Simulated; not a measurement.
The numbers below are computed, except where a source is named.
U, 92 electrons, occupied as [Rn] 5f2 6d2 7s2 (not the ground configuration).

Code: a radial shooting solver on a logarithmic mesh with Libxc functionals. Model: Dirac Kohn-Sham, PBE, spin-unpolarised, spherical densities, point nucleus; open shells are shared between the two j in proportion to 2j + 1.

Energy parts (eV):
part                       energy
total                  -764171.93
kinetic                 937923.43
electron-nucleus      -1973680.14
Hartree                 284603.52
exchange-correlation    -13018.74

Orbitals (lengths in bohr, moments of r in powers of bohr; r(max) is where P^2 peaks):
[
 {"orbital": "1s1/2", "occ.": "2", "eigenvalue (eV)": "-115839.4", "r(max)": "0.008110"},
 {"orbital": "2s1/2", "occ.": "2", "eigenvalue (eV)": "-21636.49", "r(max)": "0.04851"},
 {"orbital": "2p1/2", "occ.": "2", "eigenvalue (eV)": "-20857.27", "r(max)": "0.03464"},
 {"orbital": "2p3/2", "occ.": "4", "eigenvalue (eV)": "-17027.48", "r(max)": "0.04358"},
 {"orbital": "3s1/2", "occ.": "2", "eigenvalue (eV)": "-5464.854", "r(max)": "0.1369"},
 {"orbital": "3p1/2", "occ.": "2", "eigenvalue (eV)": "-5112.060", "r(max)": "0.1268"},
 {"orbital": "3p3/2", "occ.": "4", "eigenvalue (eV)": "-4229.598", "r(max)": "0.1446"},
 {"orbital": "3d3/2", "occ.": "4", "eigenvalue (eV)": "-3673.553", "r(max)": "0.1112"},
 {"orbital": "3d5/2", "occ.": "6", "eigenvalue (eV)": "-3494.647", "r(max)": "0.1159"},
 {"orbital": "4s1/2", "occ.": "2", "eigenvalue (eV)": "-1395.810", "r(max)": "0.3049"},
 {"orbital": "4p1/2", "occ.": "2", "eigenvalue (eV)": "-1237.120", "r(max)": "0.3009"},
 {"orbital": "4p3/2", "occ.": "4", "eigenvalue (eV)": "-1007.055", "r(max)": "0.3354"},
 {"orbital": "4d3/2", "occ.": "4", "eigenvalue (eV)": "-755.1040", "r(max)": "0.3232"},
 {"orbital": "4d5/2", "occ.": "6", "eigenvalue (eV)": "-712.8221", "r(max)": "0.3331"},
 {"orbital": "4f5/2", "occ.": "6", "eigenvalue (eV)": "-381.8385", "r(max)": "0.2835"},
 {"orbital": "4f7/2", "occ.": "8", "eigenvalue (eV)": "-370.8237", "r(max)": "0.2878"},
 {"orbital": "5s1/2", "occ.": "2", "eigenvalue (eV)": "-313.4116", "r(max)": "0.6341"},
 {"orbital": "5p1/2", "occ.": "2", "eigenvalue (eV)": "-251.9122", "r(max)": "0.6527"},
 {"orbital": "5p3/2", "occ.": "4", "eigenvalue (eV)": "-197.4454", "r(max)": "0.7244"},
 {"orbital": "5d3/2", "occ.": "4", "eigenvalue (eV)": "-107.5461", "r(max)": "0.7831"},
 {"orbital": "5d5/2", "occ.": "6", "eigenvalue (eV)": "-99.4315", "r(max)": "0.8065"},
 {"orbital": "6s1/2", "occ.": "2", "eigenvalue (eV)": "-50.3513", "r(max)": "1.344"},
 {"orbital": "6p1/2", "occ.": "2", "eigenvalue (eV)": "-32.2757", "r(max)": "1.463"},
 {"orbital": "6p3/2", "occ.": "4", "eigenvalue (eV)": "-22.9688", "r(max)": "1.650"},
 {"orbital": "5f5/2", "occ.": "0.857143", "eigenvalue (eV)": "-6.7111", "r(max)": "1.037"},
 {"orbital": "5f7/2", "occ.": "1.14286", "eigenvalue (eV)": "-5.7968", "r(max)": "1.057"},
 {"orbital": "7s1/2", "occ.": "2", "eigenvalue (eV)": "-4.5990", "r(max)": "3.375"},
 {"orbital": "6d3/2", "occ.": "0.8", "eigenvalue (eV)": "-3.4719", "r(max)": "2.240"},
 {"orbital": "6d5/2", "occ.": "1.2", "eigenvalue (eV)": "-2.8714", "r(max)": "2.353"}
]

The highest occupied level is 6d5/2 at -2.871 eV. Summed over all electrons, <r^2> = 106.2 bohr^2, which gives a Langevin (diamagnetic) susceptibility term of -84.1 x 10^-6 cm^3/mol.

Cost: the calculation behind this took 0.18 s (wall time) on one thread (processor not recorded).
